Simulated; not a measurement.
Worked example: the interaction energy

The pair of CH$_{2}$O (SMILES C=O, atoms 1–4) and SiH$_{3}$Cl (SMILES [SiH3]Cl, atoms 5–9), both closed shells, in one local arrangement (a lower one may exist), relaxed at PBE0-D4/def2-TZVP:

C1  (-0.179, 0.471, -2.089)
O2  (0.492, 0.860, -1.176)
H3  (-0.072, 0.893, -3.108)
H4  (-0.933, -0.327, -1.958)
Si5  (0.237, -0.296, 1.713)
Cl6  (-1.193, -1.423, 0.739)
H7  (1.559, -0.563, 1.112)
H8  (0.226, -0.747, 3.127)
H9  (-0.138, 1.132, 1.640)
(Å)

Both fragments are computed in the basis of the whole pair.

Program: an electronic-structure code. Basis: def2-TZVPPD and def2-QZVPPD. Cores are frozen in the correlated methods.

Energies in eV:

| quantity | pair | first fragment | second fragment |
| --- | --- | --- | --- |
| Hartree–Fock, triple zeta (X = 3) | -23515.22058 | -3099.87360 | -20415.30901 |
| Hartree–Fock, quadruple zeta (X = 4) | -23515.93926 | -3100.00679 | -20415.89371 |
| MP2 correlation, X = 3 | -19.63356 | -10.75358 | -8.78617 |
| MP2 correlation, X = 4 | -21.14613 | -11.50037 | -9.54009 |
| CCSD(T) correlation, X = 3 | -21.74871 | -11.48572 | -10.17535 |

(1) Work out the interaction energy at the basis limit: extrapolate Hartree–Fock as E(X) = E∞ + A exp(−7.88 √X) and the MP2 correlation as E(X) = E∞ + B X^−2.97 (the exponents that Neese and Valeev fitted for def2-TZVPP and QZVPP, reused here for the diffuse sets), then add CCSD(T) − MP2 in triple zeta.

T1 diagnostic: at most 0.017.

Results:

(1) Each step is linear, so take the differences first (pair − first fragment − second fragment): Hartree–Fock -0.03797 (X = 3) and -0.03876 (X = 4); MP2 correlation -0.09381 and -0.10567; CCSD(T) correlation -0.08764.
Two points give E∞ = E(4) + w [E(4) − E(3)], with w = 1/(exp(7.88 (2 − √3)) − 1) = 0.1377 for Hartree–Fock and w = 1/((4/3)^2.97 − 1) = 0.7407 for the correlation.
Hartree–Fock: -0.03876 + 0.1377 × (-0.00079) = -0.0389 eV.
MP2 correlation: -0.10567 + 0.7407 × (-0.01186) = -0.1145 eV.
CCSD(T) − MP2: -0.08764 − (-0.09381) = 0.0062 eV.
Sum: -0.0389 + (-0.1145) + 0.0062 = -0.1472 eV, or -3.39 kcal/mol. Plain CCSD(T) in triple zeta gives -0.1256 eV, so the larger basis shifts the result by -0.0216 eV.

For scale, one of the runs: CCSD(T)/def2-TZVPPD, 261 basis functions, launched by `dft run in.yaml --threads 4 --pin off --events-out ev --progress --plain --max-ram 9574MiB`. Time: 36 s of wall clock on 4 CPU threads of an AMD EPYC 9R45; the host was shared. Peak host memory: 5.9 GiB.
